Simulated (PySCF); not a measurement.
Job file and geometry (Å, from GFN2-xTB) of an NMR shielding run on `C=C(F)[Se][C@@H](F)[C@H](C)[SiH3]`, C₅H₁₀F₂SeSi, PySCF 2.14.0, density-fitted response routines, GIAO PBE0/pcSseg-1 NMR shielding, non-relativistic, gas phase; density fitting, a coarse starting grid and PySCF grid level 2 are the driver's defaults:

```
$ OMP_NUM_THREADS=1 python probes_run.py task.json out

{"job": {"kind": "nmr", "xc": "PBE0", "basis": "pcSseg-1"}, "charge": 0, "multiplicity": 1}
C      4.149323    -0.024634     0.234696
C      2.925881     0.470153     0.202647
F      2.635768     1.584766    -0.490082
Se     1.431193    -0.230352     1.157253
C      0.047567     0.150123    -0.247874
F      0.181685    -0.820987    -1.203049
C     -1.354535     0.189322     0.303247
C     -1.694443    -1.107092     1.029179
Si    -2.595272     0.543705    -1.119413
H      4.352351    -0.920815     0.791176
H      4.959238     0.452030    -0.289252
H      0.339181     1.097220    -0.715056
H     -1.385227     1.015877     1.021351
H     -2.704468    -1.071582     1.430308
H     -1.617863    -1.954028     0.350431
H     -1.000080    -1.270637     1.859764
H     -3.912433     0.670408    -0.496707
H     -2.563622    -0.564814    -2.067687
H     -2.204047     1.800588    -1.758394
```

Q: What does the program print?

A: 
```
coarse grid: 74968 points
cycle   1  E = -3085.9901787221  dE = -7.940e-02  |g| = 9.539e-01  |ddm| = 3.994e+00
cycle   2  E = -3085.8910311541  dE =  9.915e-02  |g| = 1.098e+00  |ddm| = 1.108e+00
cycle   3  E = -3086.0831112774  dE = -1.921e-01  |g| = 2.233e-01  |ddm| = 8.374e-01
cycle   4  E = -3086.0923616795  dE = -9.250e-03  |g| = 7.084e-02  |ddm| = 2.088e-01
cycle   5  E = -3086.0933505319  dE = -9.889e-04  |g| = 2.023e-02  |ddm| = 6.686e-02
cycle   6  E = -3086.0934279905  dE = -7.746e-05  |g| = 5.017e-03  |ddm| = 1.874e-02
cycle   7  E = -3086.0934331572  dE = -5.167e-06  |g| = 1.237e-03  |ddm| = 5.213e-03
final grid: 157968 points
cycle   8  E = -3086.0934131070  dE =  1.493e-07  |g| = 1.607e-03  |ddm| = 3.432e-03
cycle   9  E = -3086.0934126071  dE =  4.999e-07  |g| = 2.210e-03  |ddm| = 3.465e-03
cycle  10  E = -3086.0934137222  dE = -1.115e-06  |g| = 1.978e-04  |ddm| = 1.946e-03
cycle  11  E = -3086.0934137306  dE = -8.475e-09  |g| = 3.983e-05  |ddm| = 1.822e-04
cycle  12  E = -3086.0934137309  dE = -3.033e-10  |g| = 8.032e-06  |ddm| = 3.528e-05
converged SCF energy = -3086.0934137309

GIAO shielding tensors (ppm)
atom      isotropic    diamagn.    paramagn.     s11        s22        s33       span
  0 C       83.499     256.917    -173.418    -21.242    117.044    154.694    175.936
  1 C       11.414     250.663    -239.249    -85.222     54.056     65.409    150.631
  2 F      252.885     477.971    -225.086    148.614    271.491    338.551    189.937
  3 Se    1240.538    2999.433   -1758.895    718.881   1310.452   1692.283    973.402
  4 C       72.331     246.721    -174.390     32.455     77.397    107.142     74.688
  5 F      343.614     477.517    -133.903    279.221    305.859    445.761    166.540
  6 C      157.462     251.804     -94.343    140.666    157.377    174.342     33.676
  7 C      170.994     247.892     -76.897    155.328    171.207    186.449     31.120
  8 Si     413.241     879.768    -466.527    384.272    394.915    460.535     76.263
  9 H       26.685      31.523      -4.838     23.344     24.492     32.218      8.874
 10 H       26.248      27.625      -1.377     21.971     24.464     32.309     10.338
 11 H       24.805      32.990      -8.185     21.233     25.434     27.749      6.516
 12 H       30.123      32.410      -2.287     26.304     29.109     34.955      8.651
 13 H       30.501      29.302       1.199     25.215     28.487     37.802     12.587
 14 H       30.066      30.649      -0.583     26.724     28.281     35.191      8.467
 15 H       30.388      30.544      -0.156     23.714     31.650     35.800     12.086
 16 H       27.975      28.770      -0.795     24.299     26.006     33.619      9.320
 17 H       27.787      29.013      -1.226     24.168     26.803     32.390      8.222
 18 H       27.770      28.956      -1.186     23.936     26.090     33.285      9.348
```

Relativistic effects, spin–orbit coupling among them, are left out; they matter for Se and for the light atoms bonded to it.

Size and cost of the density-fitted run: 234 basis functions, 100 s wall time on 1 thread of an Arm Neoverse N1, shared host; peak memory 1.1 GiB.
